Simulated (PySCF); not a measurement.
A GIAO shielding run with PySCF 2.14.0 with density-fitted response routines (density fitting, non-relativistic, gas phase) on Co(CCH)(CO)4, C$_{6}$HCoO$_{4}$:

```
$ OMP_NUM_THREADS=1 python probes_run.py task.json out

{"job": {"kind": "nmr", "xc": "B3LYP", "basis": {"default": "pcSseg-1", "Co": "pcSseg-2"}, "pop": false}, "charge": 0, "multiplicity": 1}
Co     0.018032    -0.003369    -0.514255
C      0.023702    -0.019542     1.374498
C      0.017872    -0.033162     2.592783
H      0.015513    -0.044958     3.667390
C      0.011259     0.004357    -2.298014
O      0.006596     0.007653    -3.434276
C      1.809321     0.012346    -0.327252
O      2.930076     0.024717    -0.138150
C     -0.895048     1.534073    -0.306418
O     -1.474119     2.491328    -0.107303
C     -0.885591    -1.547703    -0.323809
O     -1.462153    -2.508478    -0.134237
```

Hardware: 1 thread of an Intel Xeon 6975P-C, shared host.

**Question.** How large is the calculation?

**Answer.** 96 electrons, 248 basis functions and 1202 auxiliary functions.

**Question.** How long does it take, and how much memory does it need?

**Answer.** 52 s of wall time, with 34 SCF cycles and 6 response iterations; peak memory 1.3 GiB. Times on a shared host scatter by some tens of per cent.

**Question.** And these other runs on the same molecule and hardware: GIAO shielding at PBE/pcSseg-1 (pcSseg-2 on Co); GIAO shielding at PBE0/pcSseg-1 (pcSseg-2 on Co); spin–spin coupling at PBE/pcJ-1 (pcSseg-1 on Co)?

**Answer.** PBE/pcSseg-1 (pcSseg-2 on Co): 248 functions, 2.4 min; PBE0/pcSseg-1 (pcSseg-2 on Co): 248 functions, 83 s; PBE/pcJ-1 (pcSseg-1 on Co): 325 functions, 71 s.
